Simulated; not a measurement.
`O[SiH2][SiH2]CCl`. Total charge 0; spin multiplicity 1.

Z-matrix (Å, degrees):
```
Si
Si 1 2.353
O 1 1.655 2 111.9
H 1 1.485 2 109.1 3 116.4
H 1 1.489 2 110.0 3 -123.9
C 2 1.891 1 109.5 3 -161.6
H 2 1.492 1 111.0 3 -42.4
H 2 1.489 1 111.7 3 78.2
H 3 0.958 1 117.6 2 -69.7
Cl 6 1.789 2 109.0 1 -53.2
H 6 1.090 2 112.7 1 -172.4
H 6 1.090 2 111.7 1 65.1
```

(1) List the harmonic frequencies (cm⁻¹, unscaled) at PBE0-D4/def2-TZVP. (Best estimate.)

(2) Is this a minimum?

(3) Give the ideal-gas thermochemistry at 298.15 K and 1 bar (rigid rotor, harmonic oscillator; point group C1, symmetry number 1).

Results:

(1) The calculation gave: 26, 60, 107, 154, 178, 239, 370, 433, 520, 615, 647, 724, 751, 775, 818, 832, 884, 904, 935, 939, 1122, 1190, 1434, 2195, 2200, 2213, 2228, 3091, 3153, 3928.

(2) Yes, all 30 modes are real.

(3) Zero-point energy 201.4 kJ/mol; H(298) − E = 226.9 kJ/mol; entropy 396.8 J/(mol·K), of which translation 169.2, rotation 119.8, vibration 107.8; G(298) − E = 108.6 kJ/mol. Modes under 100 cm⁻¹ are hindered rotations or soft bends, so the harmonic entropy is rough.

Wall-clock times of runs on this molecule (12 atoms): PBE0-D4/def2-TZVP relaxation, 46 s; PBE0-D4/def2-TZVP vibrational analysis, 2.4 min. They ran on 4 threads of Arm Neoverse V1 (where recorded). Some hosts were shared, so the times are rough. The program was a development build.
